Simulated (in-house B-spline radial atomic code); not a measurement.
Settings and results of a run for neutral mendelevium. Method: Dirac-Kohn-Sham wB97X, spherical fractional occupations, exact exchange averaged over the configuration, Fermi nucleus of rms radius 5.89206 fm. Calculated with a B-spline radial code for spherical atoms.

Command:
```bash
python run_scf.py task.json out
```
Settings (nuclear radius in fm, mass in u):
```
Z                101
configuration    [Rn] 5f13 7s2
hamiltonian      dirac
method           wb97x
spin_polarised   False
nucleus          fermi
rms_radius       5.89206
atomic_mass      258.09843
speed_of_light   137.035999084
exact_exchange   averaged over the configuration
```

Output (hartree, bohr):
```
 radial grid: 76 intervals, B-splines of order 8, outer radius 50 bohr

 iter        energy (Eh)    residual
    1      -35807.228347    2.38e+00
    2      -35735.411310    7.47e-01
    3      -35796.908011    6.38e-01
    4      -35810.163044    1.26e-01
    5      -35787.836244    4.17e-01
    6      -35808.860496    2.13e-01
    7      -35810.413437    7.79e-02
    8      -35810.710454    3.26e-02
    9      -35810.786132    7.51e-03
   10      -35810.791409    2.37e-03
   11      -35810.791622    4.23e-04
   12      -35810.791633    1.10e-04
   13      -35810.791634    1.28e-05
   14      -35810.791634    2.86e-06
   15      -35810.791634    2.58e-07

 total energy                    -35810.79163
 kinetic                           46417.2916
 electron-nucleus                 -94844.7086
 Hartree                           13188.1279
 exact exchange                     -101.2006
 exchange-correlation               -470.3020

 first-order corrections (not in the total)
   Gaunt                            59.4676
   retardation                      -6.1884
   frequency dependence             -1.5671
   self-energy                      51.6505
   Uehling                         -15.0589
   Wichmann-Kroll                    0.8819
   recoil                            0.0409

 orbital      occ     eigenvalue          <r>       <r^2>       <1/r>       r_max    small
 1s1/2      2.000     -5362.2362    0.0118132 0.000198965     146.386    0.006778  1.59e-01
 2s1/2      2.000     -1040.2054    0.0486528  0.00288137     37.8925     0.04183  3.82e-02
 2p1/2      2.000     -1007.6189    0.0387792  0.00193508     37.9725     0.02892  3.85e-02
 2p3/2      4.000      -781.2840    0.0503111  0.00308906      25.413     0.03909  3.11e-02
 3s1/2      2.000      -270.7048     0.127343   0.0187372     13.6113      0.1188  1.33e-02
 3p1/2      2.000      -255.4675     0.118845   0.0166329     13.5445      0.1092  1.33e-02
 3p3/2      4.000      -201.9865     0.139437   0.0226415     10.2073      0.1292  1.11e-02
 3d3/2      4.000      -178.1114     0.119577   0.0167886     10.1085     0.09856  1.10e-02
 3d5/2      6.000      -167.9262     0.125474   0.0183574     9.50791      0.1037  1.05e-02
 4s1/2      2.000       -72.8462     0.274526   0.0852682     5.83675      0.2634  5.00e-03
 4p1/2      2.000       -65.7069     0.271237   0.0839381     5.73381      0.2583  4.90e-03
 4p3/2      4.000       -51.0933     0.310141    0.109295     4.59657      0.2958  4.07e-03
 4d3/2      4.000       -39.8465     0.303546    0.106136     4.42389      0.2824  3.85e-03
 4d5/2      6.000       -37.2643     0.314644    0.113804      4.2118      0.2927  3.66e-03
 5s1/2      2.000       -16.9482      0.55757    0.347831     2.64832      0.5348  1.74e-03
 5p1/2      2.000       -13.9639     0.573565    0.369755     2.53759       0.545  1.64e-03
 5p3/2      4.000       -10.1567     0.655202    0.482124     2.10117      0.6193  1.32e-03
 4f5/2      6.000       -22.4430     0.296913    0.102373     3.97464      0.2437  3.32e-03
 4f7/2      8.000       -21.7225     0.302199    0.105896     3.89514      0.2481  3.24e-03
 5d3/2      4.000        -5.7808     0.715414     0.58174      1.8806      0.6543  1.09e-03
 5d5/2      6.000        -5.2169     0.743424    0.628255     1.79431      0.6775  1.02e-03
 6s1/2      2.000        -2.4630      1.23753     1.71653     1.09287       1.123  4.16e-04
 6p1/2      2.000        -1.5445      1.37686     2.14279    0.971043       1.213  3.34e-04
 6p3/2      4.000        -0.9560      1.68317     3.22499    0.769022       1.439  2.20e-04
 5f5/2      5.571        -0.4074       1.0606     1.39734     1.27098      0.7965  5.55e-04
 5f7/2      7.429        -0.3263      1.10757     1.54542     1.22472      0.8139  5.21e-04
 7s1/2      2.000        -0.2384      3.82719     16.6781     0.32701        3.17  3.69e-05
```

Cost of the run: 22 s on 1 thread of Intel(R) Xeon(R) Platinum 8488C, on a shared host.

For the Dirac Hamiltonian the kinetic term is c α·p + (β - 1)c².
